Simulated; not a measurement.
W(CO)6 (WC6O6), 13 atoms. Hardware: 4 threads of Intel Xeon 6975P-C on a shared host.

In the def2 sets W takes a core potential; there is no spin–orbit coupling.

(1) How many basis functions does each of these runs have, and roughly what does it cost? revPBE-D4/def2-TZVP, charge 0 triplet, energy, from earlier orbitals; PBE0-D4/def2-TZVP, charge 1 doublet at the geometry of the charge 0 singlet, energy; r2SCAN-D4/def2-TZVP, charge -1 doublet at the geometry of the charge 0 singlet, energy, from earlier orbitals; r2SCAN-D4/def2-SVP, charge 0 triplet, relaxation, 10 steps; PBE-D4/def2-TZVP, charge 1 doublet at the geometry of the charge 0 singlet, energy, from earlier orbitals; ωB97X-V/def2-TZVP, charge 0 triplet, energy, from earlier orbitals; PBE-D4/def2-TZVP, charge 0 triplet, energy, from earlier orbitals; PBE-D4/def2-TZVP, charge 0 singlet, energy, from earlier orbitals; r2SCAN-D4/def2-TZVP, charge 1 doublet at the geometry of the charge 0 singlet, energy, from earlier orbitals; revPBE-D4/def2-TZVP, charge 0 singlet, energy and forces, from earlier orbitals; ωB97X-V/def2-TZVP, charge 0 singlet, energy, from earlier orbitals; r2SCAN-D4/def2-TZVP, charge 0 singlet, energy and forces, from earlier orbitals.

Results:

(1) Other jobs shared the machine, so times can vary by a factor of up to 3.

| run | functions | fitting or Cholesky vectors | wall time | peak host memory (GiB) |
| --- | --- | --- | --- | --- |
| PBE-D4/def2-TZVP, charge 0 singlet, energy, from earlier orbitals | 412 | 2310 | 6.5 s | 0.88 |
| revPBE-D4/def2-TZVP, charge 0 singlet, energy and forces, from earlier orbitals | 412 | 2310 | 7.5 s | 0.89 |
| PBE-D4/def2-TZVP, charge 0 triplet, energy, from earlier orbitals | 412 | 2310 | 13 s | 1.1 |
| r2SCAN-D4/def2-TZVP, charge 0 singlet, energy and forces, from earlier orbitals | 412 | 2310 | 13 s | 0.94 |
| revPBE-D4/def2-TZVP, charge 0 triplet, energy, from earlier orbitals | 412 | 2310 | 13 s | 1.1 |
| ωB97X-V/def2-TZVP, charge 0 singlet, energy, from earlier orbitals | 412 | 2366 | 22 s | 2.5 |
| PBE-D4/def2-TZVP, charge 1 doublet at the geometry of the charge 0 singlet, energy, from earlier orbitals | 412 | 2310 | 29 s | 2.3 |
| r2SCAN-D4/def2-TZVP, charge 1 doublet at the geometry of the charge 0 singlet, energy, from earlier orbitals | 412 | 2310 | 51 s | 2.5 |
| r2SCAN-D4/def2-TZVP, charge -1 doublet at the geometry of the charge 0 singlet, energy, from earlier orbitals | 412 | 2310 | 54 s | 2.5 |
| r2SCAN-D4/def2-SVP, charge 0 triplet, relaxation, 10 steps | 200 | 2113 | 2.1 min | 0.91 |
| PBE0-D4/def2-TZVP, charge 1 doublet at the geometry of the charge 0 singlet, energy | 412 | 2386 | 3 min | 2.5 |
| ωB97X-V/def2-TZVP, charge 0 triplet, energy, from earlier orbitals | 412 | 2366 | 3.8 min | 3.3 |
